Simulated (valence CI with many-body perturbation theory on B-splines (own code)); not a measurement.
**Ladder of approximations for Bh⁷⁶⁺**

Calculated by relativistic CI+MBPT: three valence electrons over a frozen Dirac-Fock core [Ar] 3d10, radial functions for each j: 11 s, 11 p, 9 d, 7 f, 5 g, 2 h, 1 i, with the one-electron correlation potential Σ1 (screened to all orders), the two-electron term Σ2, the three-electron term Σ3, Breit, model QED; selected single and double excitations, second order for the rest (own B-spline code, finite nucleus).

No measured spectrum was set against this ion. As an estimate, large intervals hold to a few tenths of a per cent, small ones and those within an open d or f shell to about a per cent.

Each rung adds one term. CI alone is the Dirac-Coulomb CI over the frozen core; QED comes last and gives the full result, which names the levels. Energies are above (4s^2 4p1/2) J=1/2 on the same rung, in Ry.

Levels are named by their leading jj configuration (3d3/2^4 stands for four electrons in 3d with j = 3/2), which in mixed levels can hold well under half, so a name can repeat and another be missing. Letters in brackets count levels of one name in rising energy.

| Level | CI alone |
| --- | --- |
| (4s 4p1/2^2) J=1/2 | 14.43 |
| (4s^2 4p3/2) J=3/2 | 54.63 |
| (4s 4p1/2 4p3/2) J=3/2 [a] | 67.18 |
| (4s 4p1/2 4p3/2) J=5/2 | 68.35 |
| (4s 4p1/2 4p3/2) J=3/2 [b] | 69.76 |
| (4s 4p1/2 4p3/2) J=1/2 | 70.00 |
| (4s^2 4d3/2) J=3/2 | 76.08 |
| (4p1/2^2 4p3/2) J=3/2 | 84.13 |
| (4s^2 4d5/2) J=5/2 | 86.08 |
| (4s 4p1/2 4d3/2) J=3/2 [a] | 87.47 |
| (4s 4p1/2 4d3/2) J=5/2 | 88.61 |
| (4s 4p1/2 4d3/2) J=1/2 | 90.28 |
| (4s 4p1/2 4d3/2) J=3/2 [b] | 90.64 |
| (4s 4p1/2 4d5/2) J=5/2 [a] | 98.76 |
| (4s 4p1/2 4d5/2) J=7/2 | 99.71 |
| (4s 4p1/2 4d5/2) J=5/2 [b] | 100.41 |

Problem. What do these energies become with core correlation, Breit and QED?

Solution. (4s 4p1/2^2) J=1/2 14.41 (-0.025); (4s^2 4p3/2) J=3/2 54.14 (-0.494); (4s 4p1/2 4p3/2) J=3/2 [a] 66.71 (-0.474); (4s 4p1/2 4p3/2) J=5/2 67.83 (-0.529); (4s 4p1/2 4p3/2) J=3/2 [b] 69.20 (-0.564); (4s 4p1/2 4p3/2) J=1/2 69.42 (-0.581); (4s^2 4d3/2) J=3/2 75.32 (-0.763); (4p1/2^2 4p3/2) J=3/2 83.53 (-0.599); (4s^2 4d5/2) J=5/2 85.23 (-0.858); (4s 4p1/2 4d3/2) J=3/2 [a] 86.80 (-0.674); (4s 4p1/2 4d3/2) J=5/2 87.89 (-0.723); (4s 4p1/2 4d3/2) J=1/2 89.50 (-0.776); (4s 4p1/2 4d3/2) J=3/2 [b] 89.85 (-0.788); (4s 4p1/2 4d5/2) J=5/2 [a] 97.93 (-0.835); (4s 4p1/2 4d5/2) J=7/2 98.83 (-0.889); (4s 4p1/2 4d5/2) J=5/2 [b] 99.54 (-0.878).

Problem. How does the ionisation energy move along the ladder, and which term matters most?

Solution. CI alone 6772.2, + Σ1 6774.8, + Σ2 6775.2, + Σ3 6775.1, + Breit 6760.9, + QED 6759.6 eV. The largest step is Breit, -14.3 eV. NIST lists 6760 ± 110 eV (theoretical).

The run behind this needed 97 s on one thread of Arm Neoverse V2. The host was shared with other jobs.
